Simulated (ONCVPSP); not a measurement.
Pseudopotential generation for Pb (Z = 82): ONCV, PBEsol, scalar-relativistic.

ONCVPSP 4.0.1 input, shortened (lines: element, Z, core and valence counts, functional; n l f; lmax; l rc ep ncon nbas qcut; lloc lpopt rc5 dvloc0; l nproj debl; icmod fcfact rcfact), PBEsol, scalar-relativistic:

```
  Pb 82.00   13    1  -116133      upf
    1    0    2.00
    2    0    2.00
    2    1    6.00
    3    0    2.00
    3    1    6.00
    3    2   10.00
    4    0    2.00
    4    1    6.00
    4    2   10.00
    4    3   14.00
    5    0    2.00
    5    1    6.00
    5    2   10.00
    6    0    2.00
    1
    0    2.36    0.00    4    8    2.70
    1    1.90    0.02    4    7    3.60
    4    5    1.85    0.00
    0    2    1.00
    1    1    0.60
    3    4.25    1.35
```

In the s channel the program set the typed energies aside and used -1.011, 0.250 Ha. In the p channel the program set the typed energies aside and used 0.050 Ha.

All-electron outer shells of the reference configuration (PBEsol, scalar-relativistic, ld1.x):

```json
{"shell": "5d", "level (eV)": "-37.88", "outermost node (bohr)": "0.52", "outermost maximum (bohr)": "1.07"}
{"shell": "6s", "level (eV)": "-27.52", "outermost node (bohr)": "1.01", "outermost maximum (bohr)": "1.93"}
```

Question: Does the generator finish with these settings?

Answer: Yes, a potential is produced and its reference levels are reproduced.

Question: Estimate the cutoffs (Ha) at which the residual kinetic energy of the hardest occupied pseudo-wave falls to 1 and 0.1 mHa per electron.

Answer: 24 Ha and 31 Ha.

Question: Does the potential have ghost states?

Answer: No bound ghost flagged but for a GHOST(-) flag that falls on a real empty level of the atom; GHOST(+) flagged for s at 17.9 eV, p at 22.1 eV.

Its largest configuration-test error is -177 meV (6s1). 3 of 4 tests not solved or not reliable.

The ONCVPSP run behind this needed 2.4 s of wall time on one thread (processor not recorded).
